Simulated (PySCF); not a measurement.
**[Cu(NCH)4]2+: bond length as a parameter**

[Cu(NCH)4]2+: Cu(II) (d9), charge +2. The structure is a model geometry with rigid ligands and bond lengths from ionic radii, not a minimum; coordination tetrahedral, point group Td, metal–donor distances 2.03 Å.

```
13

Cu    0.000    0.000    0.000
N     1.172    1.172    1.172
C     1.836    1.836    1.836
H     2.460    2.460    2.460
N    -1.172   -1.172    1.172
C    -1.836   -1.836    1.836
H    -2.460   -2.460    2.460
N    -1.172    1.172   -1.172
C    -1.836    1.836   -1.836
H    -2.460    2.460   -2.460
N     1.172   -1.172   -1.172
C     1.836   -1.836   -1.836
H     2.460   -2.460   -2.460
```

Method (PySCF 2.14, density fitting): CASSCF(9,5) with orbitals averaged over all microstates of the shell, strongly contracted NEVPT2 on the averaged canonical orbitals; basis x2c-TZVPall on the metal, x2c-SVPall elsewhere; spin-free X2C; gas phase; spin-orbit coupling by state interaction with the mean-field operator over all roots.

All metal–ligand distances are scaled together.

| bond length | group | ground | next state (NEVPT2) / cm⁻¹ | orbital energies above the lowest (NEVPT2 fit) / cm⁻¹ | μeff(300 K) / μB |
| --- | --- | --- | --- | --- | --- |
| 1.868 Å | Td | 2T2 | 2E 6483 | 0 0 6483 6483 6483 | 2.31 |
| 1.949 Å | Td | ? | ? | ? | ? |
| 2.030 Å | Td | 2T2 | 2E 4106 | 0 0 4106 4106 4106 | 2.48 |
| 2.111 Å | Td | 2T2 | 2E 3292 | 0 0 3292 3292 3292 | 2.56 |
| 2.192 Å | Td | 2T2 | 2E 2648 | 0 0 2648 2648 2648 | 2.65 |

Task: Fill in the row at 1.949 Å.

Result: ground: 2T2; next state (NEVPT2) / cm⁻¹: 2E 5145; orbital energies above the lowest (NEVPT2 fit) / cm⁻¹: 0 0 5145 5145 5145; μeff(300 K) / μB: 2.39.

Task: With what power of the bond length does 10Dq, as fitted to the states, fall?

Result: A log–log fit of these points gives 10Dq ∝ R^−5.6; a point-charge model has R^−5 (correlation -1.000).

At 1.868 Å, 1.949 Å, 2.030 Å, 2.111 Å, 2.192 Å the ground state is orbitally degenerate, so the regular structure would distort there (Jahn–Teller).

NEVPT2 lifts 2E from 2978 to 4106 cm⁻¹; on the d shell alone such lifts tend to overshoot.

Run times: 5 timed runs behind this (inputs of 13 atoms) needed 7.8 to 9.2 s of wall time each (median 8.5 s), on one thread of Intel Xeon 6975P-C. The hosts were shared with other jobs, which can slow a run.
